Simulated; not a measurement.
Program: an electronic-structure code.

Input file:

```yaml
crystal:
  periodic: [false, false, false]
  atoms:
    - { symbol: B, position_ang: [-0.033025, -0.549747, 0.071079] }
    - { symbol: O, position_ang: [-0.169878, -1.305575, 1.17541] }
    - { symbol: H, position_ang: [-1.024404, -1.182381, 1.607413] }
    - { symbol: F, position_ang: [1.098232, -0.582091, -0.609824] }
    - { symbol: F, position_ang: [-1.011708, 0.240242, -0.37365] }
    - { symbol: Si, position_ang: [0.148486, 2.832608, 1.129165] }
    - { symbol: H, position_ang: [0.774913, 3.902997, 1.956215] }
    - { symbol: H, position_ang: [0.896077, 2.681335, -0.150318] }
    - { symbol: H, position_ang: [-1.275747, 3.172552, 0.853395] }
    - { symbol: H, position_ang: [0.116975, -0.449747, 0.071079] }
basis:
  gaussian: { orbitals: def2-SVP }
hamiltonian:
  xc: r2scan
  dispersion: d4
neb:
  order_check: false
  images: 5
  f_tol: 0.2
  max_iterations: 8
  final_atoms:
    - { symbol: B, position_ang: [0.16484773, 0.42706117, -0.01189103] }
    - { symbol: O, position_ang: [-0.28415648, -0.40073519, 1.63329626] }
    - { symbol: H, position_ang: [-1.20871769, -0.18837371, 1.83803172] }
    - { symbol: F, position_ang: [1.37496992, -0.13362517, -0.20146203] }
    - { symbol: F, position_ang: [-0.84873269, -0.08961142, -0.74116113] }
    - { symbol: Si, position_ang: [0.06958833, 2.39882812, 0.52561952] }
    - { symbol: H, position_ang: [0.98003919, 2.6689192, 1.69215323] }
    - { symbol: H, position_ang: [0.43582699, 3.36250194, -0.55942572] }
    - { symbol: H, position_ang: [-1.31170265, 2.75381076, 0.99968913] }
    - { symbol: H, position_ang: [0.24033735, -0.0440757, 2.36785306] }
  initial_path: idpp
```

Launched with:

```bash
$ dft run input.yaml --threads 4 --pin off --max-ram 5120MiB --backend cpu --events-out ev --progress --plain --runs-dir out
```

Is this a sound run?

The last atom was typed 0.18 Å from the first. The program accepted the input, but its numbers aren't properties of this system. It did not converge within its limit.

```
WARN: NEB end point (image 0): max|allowed force component| = 1.385e3 eV/Å (the criterion of neb.relax_end_points is 4.000e-2). That is over neb.f_tol: it is no minimum, so the barrier can be far off. Relax it first
NEB end point (image 6): max|allowed force component| = 2.401e-2 eV/Å (the criterion of neb.relax_end_points is 4.000e-2)
NEB iter   1: max|band force component| = 7.502e1 eV/Å  barrier→ = 0.0000 eV  barrier← = 205.4410 eV  Δτ_max = 0.2000 Å  (318 SCF iters)
NEB iter   2: max|band force component| = 5.616e1 eV/Å  barrier→ = 0.0000 eV  barrier← = 205.4410 eV  Δτ_max = 0.1958 Å  (213 SCF iters)
NEB iter   3: max|band force component| = 1.125e1 eV/Å  barrier→ = 0.0000 eV  barrier← = 205.4410 eV  Δτ_max = 0.1945 Å  (219 SCF iters)
NEB iter   4: max|band force component| = 1.011e1 eV/Å  barrier→ = 0.0000 eV  barrier← = 205.4410 eV  Δτ_max = 0.1966 Å  (198 SCF iters)
NEB iter   5: max|band force component| = 7.425e0 eV/Å  barrier→ = 0.0000 eV  barrier← = 205.4410 eV  Δτ_max = 0.1975 Å  (209 SCF iters)
NEB iter   6: max|band force component| = 4.317e0 eV/Å  barrier→ = 0.0000 eV  barrier← = 205.4410 eV  Δτ_max = 0.2000 Å  (186 SCF iters)
NEB iter   7: max|band force component| = 2.824e0 eV/Å  barrier→ = 0.0000 eV  barrier← = 205.4410 eV  Δτ_max = 0.2000 Å  (198 SCF iters)
NEB iter   8: max|band force component| = 2.839e0 eV/Å  barrier→ = 0.0000 eV  barrier← = 205.4410 eV  Δτ_max = 0.1015 Å  (191 SCF iters)
Error: NEB band did not converge after 8 iterations: max|band force component| = 2.84e0 eV/Å (threshold 2.0e-1); raise `neb.max_iterations` in a new run, which can start from the last band evaluated (`neb.initial_path`, with `crystal.atoms` and `neb.final_atoms` set to its first and last images), …
```

The r2SCAN-D4/def2-SVP path search behind this (10 atoms in its input) lasted 61 s of wall time on 4 threads of AMD EPYC 7B13 (Zen 3), with a peak memory of 0.24 GiB. The host was shared, so the time is rough. The program was a development build.
